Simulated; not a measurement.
Values are calculated unless marked as measured or tabulated.
Exchange energies: the exact (Fock) value of the Kohn-Sham orbitals and density-functional approximations, as 100 (|E| - |E exact|)/|E exact|, negative where the magnitude is too small. Species: Re [Xe] 4f14 5d5 6s2; Tc2+ [Kr] 4d5; Sc10+ [Ne] 3s1; Cr+ [Ar] 3d5. Level of theory: non-relativistic Kohn-Sham, PBE, spin-polarised, spherical densities, point nucleus (a radial shooting solver on a logarithmic mesh with Libxc functionals). Every spin shell is full or empty, so the densities are truly spherical. Functionals are evaluated on that one density, not self-consistently.

functional	Re	Tc2+	Sc10+	Cr+
exact (hartree)	-309.923	-124.048	-32.1737	-47.5466
LDA	-3.81	-5.20	-8.16	-6.54
PBEsol	-1.74	-2.41	-3.64	-2.81
revPBE	-0.15	-0.29	-0.26	+0.01
PW91	+0.16	-0.03	-0.30	+0.16
PW86	-0.25	-0.13	+0.29	+0.49
OPTX	+1.92	+1.05	+0.02	+0.61
AM05	-3.61	-4.81	-7.07	-5.84
APBE	+0.37	+0.33	+0.41	+0.72
TPSS	-0.31	-0.23	+0.09	+0.28
r2SCAN	-0.09	-0.08	-0.05	+0.14
Tao-Mo	-0.73	-0.77	-0.32	-0.22

Run times: 4 timed runs behind this needed 0.1 to 0.28 s of wall time each, on one thread (processor not recorded).
